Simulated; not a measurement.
**Ligand exchange: GeH(CH3)2Cl + SiH3(SbH2) → GeH(CH3)2(SiH3) + SbH2Cl**

Species: GeH(CH3)2Cl, singlet; SiH3(SbH2), singlet; GeH(CH3)2(SiH3), singlet; SbH2Cl `[Cl][SbH2]`, singlet. The partners trade Cl for SiH3: Ge–Cl and Sb–SiH3 bonds give way to Ge–SiH3 and Sb–Cl.

Shapes, held fixed at every level: PBE0-D4/def2-TZVP. Programs: an electronic-structure code. Electronic energies: no zero-point or thermal term.

**Question.** Estimate ΔE of this reaction.

**Answer.** The highest level, CCSD(T)/def2-TZVPP, gives ΔE = +54.6 kJ/mol; the levels span +44.5 to +57.8. The column of differences is taken from that level and isn't an error. No measured value is set beside it here. For atoms past krypton def2 sets carry core potentials with scalar relativity. Relativity is left out for Ge. Outer-core shells of Ge, Sb are correlated, in sets that cover them unevenly.

```csv
level,kind,ΔE (kJ/mol),less CCSD(T)/def2-TZVPP
HF/def2-TZVPP,Hartree–Fock,+57.8,+3.2
PBE-D4/def2-TZVPP,GGA,+44.5,-10.1
B3LYP-D4/def2-TZVPP,global hybrid,+45.2,-9.4
PBE0-D4/def2-TZVPP,global hybrid,+50.3,-4.3
wB97M-V/def2-TZVPP,range-separated hybrid,+51.6,-3.0
B2PLYP/def2-TZVPP,double hybrid,+50.9,-3.7
CCSD/def2-TZVPP,coupled cluster or CI,+54.8,+0.2
CCSD(T)/def2-TZVPP,coupled cluster or CI,+54.6,0.0
```

Run times: 27 timed runs behind this (inputs of 4 to 14 atoms) needed 0.95 s to 2.7 min of wall time each (median 4.4 s), on 2 to 4 threads of AMD EPYC 7R13 or Arm Neoverse V2 (where recorded), plus one NVIDIA H100 GPU for 6 of the runs. Some hosts and some GPUs were shared, so the times are rough. The program was a development build.
